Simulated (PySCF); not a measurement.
Choosing a molecule for a target property.

Each SMILES stands for a single optimised conformer of the isolated species, non-relativistic unless stated; the electronic structure was computed with PySCF and density fitting.

The conformers computed, where there is a choice (atom-mapped SMILES and torsion angles):
- `[CH2:1]=[CH:2]/[CH:3]=[CH:4]\[C:5]#[N:6]`: C1–C2–C3–C4 180°
- `[CH:1]#[C:2][Si@H:3]([F:4])[S:5][CH2:6][CH:7]([F:8])[F:9]`: C2–Si3–S5–C6 149°, Si3–S5–C6–C7 76°, S5–C6–C7–F8 56°
- `[CH2:1]=[CH:2][CH2:3][Si@H:4]([SH:5])[NH:6][SiH3:7]`: C1–C2–C3–Si4 -102°, C2–C3–Si4–S5 57°, C3–Si4–N6–Si7 -56°, H–S5–Si4–C3 -21°
- `[F:1][C:2]([F:3])([F:4])[C:5]1=[CH:6][S:7][CH2:8][SiH2:9]1`: F1–C2–C5–C6 -126°
- `[CH2:1]=[C:2]([SiH2:3][SiH2:4][NH2:5])[S:6][CH3:7]`: C1–C2–Si3–Si4 68°, C2–Si3–Si4–N5 -145°, C1–C2–S6–C7 -1°, H–N5–Si4–Si3 -173°, H–N5–Si4–Si3 48°
- `[F:1][C:2]([F:3])=[C:4]([F:5])[S:6][C@H:7]1[CH2:8][SiH2:9]1`: C2–C4–S6–C7 -31°, C4–S6–C7–C8 -135°

The conformers of `CS[Si@@H]1CC[SiH2]N1` aren't listed.

Task: Wanted: HOMO–LUMO gap above 9 eV (CAM-B3LYP/def2-SVPD) and electronic spatial extent ⟨r²⟩ about the centre of nuclear charge above 1000 bohr² (CAM-B3LYP/def2-SVPD), at GFN2-xTB geometries. Which candidate meets both?
A. `C=C([SiH2][SiH2]N)SC`
B. `C#C[Si@H](F)SCC(F)F`
C. `C=C/C=C\C#N`
D. `C=CC[Si@H](S)N[SiH3]`
E. `Cn1cpc(Cl)n1`
F. `FC(F)(F)C1=CSC[SiH2]1`

Result: D. Computed values:
```
              species  HOMO–LUMO gap  electronic spatial extent ⟨r²⟩ about the centre of nuclear charge
          C=C/C=C\C#N        7.58 eV                                                          671 bohr²
 C=C([SiH2][SiH2]N)SC        7.95 eV                                                         2036 bohr²
FC(F)(F)C1=CSC[SiH2]1        8.08 eV                                                         1660 bohr²
         Cn1cpc(Cl)n1        8.38 eV                                                         1091 bohr²
  C#C[Si@H](F)SCC(F)F        8.74 eV                                                         1852 bohr²
 C=CC[Si@H](S)N[SiH3]        9.26 eV                                                         1698 bohr²
```

Task: Wanted: lowest triplet excitation (Tamm–Dancoff) between 3 eV and 4 eV (TDA CAM-B3LYP/def2-SVPD) and smallest rotational constant above 0.68 GHz (GFN2-xTB), at GFN2-xTB geometries. Which candidate meets both?
A. `Cn1cpc(Cl)n1`
B. `C=CC[Si@@H](N[SiH3])S`
C. `C#C[Si@H](F)SCC(F)F`
D. `C=C/C=C\C#N`
E. `FC(F)(F)C1=CSC[SiH2]1`

Result: A. Computed values:
```csv
species,lowest triplet excitation (Tamm–Dancoff),smallest rotational constant
C=C/C=C\C#N,2.84 eV,1.709 GHz
FC(F)(F)C1=CSC[SiH2]1,3.47 eV,0.652 GHz
Cn1cpc(Cl)n1,3.76 eV,0.995 GHz
C=CC[Si@@H](N[SiH3])S,4.33 eV,0.710 GHz
C#C[Si@H](F)SCC(F)F,4.94 eV,0.587 GHz
```

Task: Wanted: dipole moment below 1.8 D (CAM-B3LYP/def2-SVPD) and static isotropic polarisability above 100 au (CAM-B3LYP/def2-SVPD), at GFN2-xTB geometries. Which candidate meets both?
A. `C=C([SiH2][SiH2]N)SC`
B. `C#C[Si@H](F)SCC(F)F`
C. `C=C/C=C\C#N`
D. `C=CC[Si@H](S)N[SiH3]`

Result: D. Computed values:
```csv
species,dipole moment,static isotropic polarisability
C#C[Si@H](F)SCC(F)F,1.34 D,92.1 au
C=CC[Si@H](S)N[SiH3],1.62 D,115.4 au
C=C([SiH2][SiH2]N)SC,1.88 D,121.8 au
C=C/C=C\C#N,4.34 D,70.4 au
```

Task: Wanted: HOMO energy above -8.2 eV (CAM-B3LYP/def2-SVPD) and lowest singlet excitation below 5.4 eV (TDDFT CAM-B3LYP/def2-SVPD), at GFN2-xTB geometries. Which candidate meets both?
A. `C=C/C=C\C#N`
B. `C(=C(S[C@@H]1[SiH2]C1)F)(F)F`
C. `C=CC[Si@H](S)N[SiH3]`
D. `CS[Si@@H]1CC[SiH2]N1`

Result: B. Computed values:
```csv
species,HOMO energy,lowest singlet excitation
C=C/C=C\C#N,-8.67 eV,5.27 eV
C=CC[Si@H](S)N[SiH3],-8.48 eV,6.32 eV
CS[Si@@H]1CC[SiH2]N1,-7.99 eV,5.60 eV
C(=C(S[C@@H]1[SiH2]C1)F)(F)F,-7.84 eV,4.93 eV
```

Timing: 8 timed runs behind this (TDDFT CAM-B3LYP/def2-SVPD; inputs of 11 to 18 atoms) took 18 s to 3.1 min of wall time each (median 1.7 min), on one thread of various AMD EPYC, Arm Neoverse and Intel Xeon processors (where recorded). Some hosts were shared, so the times are rough.
